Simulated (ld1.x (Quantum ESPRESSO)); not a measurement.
# Wu–Cohen PAW dataset for silver (Ag), non-relativistic all-electron reference.

The input file (ld1.x (Quantum ESPRESSO) 7.5):

```
&input
   title='Ag', zed=47., rel=0, dft='WC', iswitch=3,
   config='[Kr] 4d9.5 5s0 5p0',
   nld=3, rlderiv=3.30, eminld=-4.0, emaxld=5.0, deld=0.02
 /
 &inputp
   pseudotype=3, lpaw=.true., tm=.true., lloc=-2, rcloc=2.05,
   nlcc=.true.,
   which_augfun='BESSEL', rmatch_augfun=0.90,
   file_pseudopw='Ag.UPF', file_wfcaegen='ae.wfc', file_wfcncgen='nc.wfc', file_beta='beta', file_chi='chi', file_wfcusgen='us.wfc'
 /
6
5S  1  0   0.00   0.00  1.85  2.30  0.0
5S  1  0   0.00  -0.05  1.85  2.30  0.0
5P  2  1   0.00   0.00  2.80  3.05  0.0
5P  2  1   0.00  -0.35  2.80  3.05  0.0
4D  3  2   9.50   0.00  1.15  1.25  0.0
4D  3  2   0.00  -0.95  1.15  1.25  0.0
 &test
   configts(1)='4d9.5 5s0 5p0'
 /
```

Command:

```bash
ld1.x < Ag.in > Ag.out
```

Output (shortened: banner, matrices, multipoles, cross overlaps and the repeated all-electron block are left out):

```
[... start of the log left out ...]
     s(4D/4D) =  1.000000  <r> =   1.3324  <r2> =    2.1452  r(max) =   1.0252
     s(5S/5S) =  1.000000  <r> =   2.7517  <r2> =    8.5745  r(max) =   2.3393
     s(5P/5P) =  1.000000  <r> =   3.3889  <r2> =   13.0621  r(max) =   2.8932

     ------------------------ End of All-electron run ------------------------

     --------------------- Generating PAW atomic setup --------------------

      Generating local potential from pseudized AE potential:
      Matching radius rcloc =   2.0500
      Enforcing V''(0)=0 (lloc=-2)

      Local pseudo, rcloc= 2.064 Estimated cut-off energy=     7.19 Ry

      Computing core charge for nlcc:

       r > 0.77 : true rho core
       r < 0.77 : rho core = a sin(br)/r    a=  17.74  b=   2.70

      Integrated core pseudo-charge :  10.82
      Wfc-us  5S rcutus= 2.282  Estimated cut-off energy=     8.42 Ry
      Wfc-us  5S rcutus= 2.282  Estimated cut-off energy=     9.98 Ry
      Wfc-us  5P rcutus= 3.080  Estimated cut-off energy=     7.99 Ry
      Wfc-us  5P rcutus= 3.080  Estimated cut-off energy=     8.74 Ry
      Wfc-us  4D rcutus= 1.252  Estimated cut-off energy=    72.37 Ry
      Wfc-us  4D rcutus= 1.252  Estimated cut-off energy=    74.18 Ry

     Required augmentation: BESSEL   radius:    0.900000
     Suggested rho cutoff for augmentation: 121.30 Ry

 %%%%%%%%%%%%%%%%%%%%%%%%%%%%%%%%%%%%%%%%%%%%%%%%%%%%%%%%%%%%%%%%%%%%%%%%%%%%%%
     Error in routine new_paw_hamiltonian (1):
     negative rho
 %%%%%%%%%%%%%%%%%%%%%%%%%%%%%%%%%%%%%%%%%%%%%%%%%%%%%%%%%%%%%%%%%%%%%%%%%%%%%%

     stopping ...
```

The run stopped because the spherical valence density built from the smooth waves and the augmentation charge turned negative at some radius.

The run took about 0.18 s on one core of a shared server CPU.
